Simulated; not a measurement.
Compare A (`[CH2]C[SiH2]O`•) with its isomer B (`[CH2][SiH2]OC`•).

Calculated with an electronic-structure code (gas phase, PBE0-D4/def2-TZVP geometries, no zero-point term in ΔE). CCSD(T)/CBS adds triple-zeta CCSD(T) − MP2 to the extrapolated MP2 energy (def2 sets, frozen cores). Functionals use def2-TZVPP. B3LYP here is the variant with VWN-RPA as its local correlation; programs differ in this. No spin–orbit coupling; open shells (•) take unrestricted orbitals. Each species was taken in one conformer, which may not be the lowest.

**Question.** Which is lower in electronic energy at CCSD(T)/CBS, and by how much? (An estimate is asked.)

**Answer.** Computed: A, by 13.1 kcal/mol.

**Question.** Give E(B) − E(A) in kcal/mol with CCSD/def2-TZVPP, r2SCAN-D4, MP2/def2-TZVPP, LDA (SPW92), B3LYP-D4, B2PLYP, HF/def2-TZVPP. (Best estimate.)

**Answer.** Computed: CCSD/def2-TZVPP 11.9, r2SCAN-D4 13.0, MP2/def2-TZVPP 13.8, LDA (SPW92) 16.0, B3LYP-D4 11.8, B2PLYP 12.0, HF/def2-TZVPP 7.2. None reverses the order clearly.

**Question.** Does the order hold for the free energy at 298.15 K (harmonic terms from PBE0-D4)? (An estimate is asked.)

**Answer.** Computed: Yes: G(B) − G(A) = +11.9 kcal/mol, for one conformer each. Modes under 60 cm⁻¹, often nearly free rotors, make the harmonic entropy too high.

Largest T1 diagnostic: 0.013.

In def2-TZVPP, CCSD(T) changes the Hartree–Fock value by +5.3 kcal/mol (the triples alone add +0.6 kcal/mol) and MP2 changes it by +6.6 kcal/mol. Leaving LDA and LC-ωPBE aside and taking each functional with its dispersion term where it has one, the values, not all of them listed here, spread over 3.2 kcal/mol, from BHLYP-D4 to PBE-D4. LDA lies +2.3 kcal/mol from PBE without D4.

Wall times of runs on species here (11 atoms): PBE-D4/def2-TZVPP single point (2 runs), 1.5 to 3.1 s each; PBE0-D4/def2-TZVPP single point (2 runs), 1.9 to 3.9 s each; B3LYP-D4/def2-TZVPP single point (2 runs), 2.4 to 4.4 s each; r2SCAN-D4/def2-TZVPP single point (2 runs), 2.5 to 6.5 s each; PBE0-D4/def2-TZVP relaxation (2 runs), 10 to 32 s each; CCSD(T)/def2-TZVPP single point (2 runs), 3.3 to 16 min each. They ran on 4 threads of Arm Neoverse V1 or Intel Xeon 6985P-C. The hosts were shared, and the program was a development build.
